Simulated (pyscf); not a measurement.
PySCF, gas phase, ωB97X-D3(BJ)/def2-SVP geometries.

Question: Estimate by transition-state theory (the high-pressure limit) the rate constant of HO–In(SiH₃)–Cl → Cl–In [singlet] + HO–SiH₃ (singlet surface; In–O, In–Si broken, O–Si formed) at 900 K, with ωB97M-D3(BJ)/def2-TZVP energies (ideal gas, 1 atm, RRHO with modes under 100 cm⁻¹ raised to 100, one conformer, R ln 2 for chiral ones without a mode under 150 cm⁻¹; no tunnelling).

Answer: The electronic barrier is 18.4 kcal/mol and the thermal terms add +4.0, so ΔG‡ = 22.4 kcal/mol. With k_BT/h = 1.88e+13 s⁻¹ and RT = 1.788 kcal/mol, k = 6.7e+07 s⁻¹, a half-life of 1.0e-08 s through this channel alone. Wigner's tunnelling factor for 219i cm⁻¹ would be 1.01. A shift of 1 kcal/mol in the barrier changes k by a factor 1.7. On the product side the descent ends in a bound adduct, 11.8 kcal/mol under the separated species and 47.4 kcal/mol under the saddle at ωB97X-D3(BJ)/def2-TZVP. At ωB97X-D3(BJ)/def2-TZVP the barrier from the zero used here is 20.7 kcal/mol. The reactant's geometry keeps a small imaginary mode (26i cm⁻¹), so it is not a strict minimum, and the barrier and thermal terms carry that uncertainty. One saddle was located; it need not be the lowest between these sides. Elements past Kr carry the def2 core potentials, without spin-orbit coupling.
